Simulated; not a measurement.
Molecule: C2H8O2Si (charge 0, singlet). SMILES: CO[SiH2]OC
Geometry from a B3LYP-D3(BJ)/def2-TZVP optimisation:
```
Si
O 1 1.6403
C 2 1.4200 1 124.13
H 3 1.0897 2 108.15 1 -167.88
H 3 1.0933 4 108.86 2 120.72
H 3 1.0947 4 108.70 5 118.18
O 1 1.6403 2 113.34 3 -65.59
C 7 1.4200 1 124.13 2 -65.59
H 8 1.0897 7 108.15 1 -167.88
H 8 1.0933 9 108.86 7 120.72
H 8 1.0947 9 108.70 10 118.18
H 1 1.4775 2 104.41 3 173.99
H 1 1.4775 12 113.73 2 120.65
```
Charge 0, spin multiplicity 1.

Wanted: atomisation energy (electronic, to ground-state atoms), in eV. Cores are frozen in the correlated levels unless marked. Open shells are spin-unrestricted. No spin-orbit coupling. No relativistic terms. The coupled-cluster limit lacks core correlation, which all-electron functionals hold. Basis-set limits of correlation are two-point, X^-3; Hartree-Fock from the larger set. The bracket is a focal-point correction in the basis named.

| level | program | atomisation energy (eV) |
|---|---|---|
| B3LYP/def2-TZVPD | unnamed code | (withheld) |
| CAM-B3LYP-D4/def2-TZVPD | unnamed code + dftd4 | 50.95 |
| CAM-B3LYP/def2-TZVPD | unnamed code | 50.75 |
| wB97X/def2-TZVPD | unnamed code | 50.54 |
| SCS-MP2/STO-3G | unnamed code | 48.49 |
| RI-MP2/CBS(cc-pV(T+d)Z,cc-pV(Q+d)Z)+[CCSD(T)-MP2]/cc-pV(T+d)Z | unnamed code | 50.84 |

Problem. What belongs in the gaps?

Solution. 
- B3LYP/def2-TZVPD, atomisation energy (eV): 50.24
